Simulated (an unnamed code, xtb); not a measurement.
## AlClHNO: where a starting geometry ends

The starting geometry of this gas-phase singlet has its atoms placed at random.

```xyz
5

Al   -0.7899    0.5494    1.0721
Cl    0.5473    0.1597   -1.9133
N     0.6965   -1.0616   -0.6657
O     1.5560   -0.5709    0.5488
H    -1.3993    0.4988   -0.3515
```

Guess where an optimisation with r2SCAN-D4/def2-SVP ends from this start.

It ends as a structure given below by its coordinates. Contacts that open: Al1–H5 (1.55 → 2.88 Å), Cl2–N3 (1.75 → 3.30 Å). Contacts that close: Al1–Cl2 (3.29 → 2.17 Å), Al1–O4 (2.65 → 2.00 Å), N3–O4 (1.57 → 1.25 Å), N3–H5 (2.63 → 1.06 Å).

The energy falls by 5.42 eV over 31 steps:

```
step  E − E(last) (eV)
   1             5.415
   4             2.284
   8             1.542
  11             1.083
  14             0.691
  18             0.213
  21             0.117
  24             0.074
  28             0.000
  31             0.000
```

Final geometry (Å):

```xyz
5

Al    0.8909    1.1920    0.4711
Cl    0.1779    1.4153   -1.5690
N    -0.1539   -1.4708   -0.0104
O    -0.1336   -0.5020    0.7846
H    -0.1707   -1.0592   -0.9860
```

From the same start GFN2-xTB ends elsewhere, differing in Al1–N3 (1.81 against 2.90 Å here), Al1–H5 (1.49 against 2.88 Å here), Cl2–N3 (1.82 against 3.30 Å here), N3–H5 (3.21 against 1.06 Å here).

From so rough a start the end depends on the optimiser's path, so another program may land elsewhere. The end wasn't checked by frequencies. Run with the unnamed code, 74 s on 1 thread of Arm Neoverse V2, on a shared host.
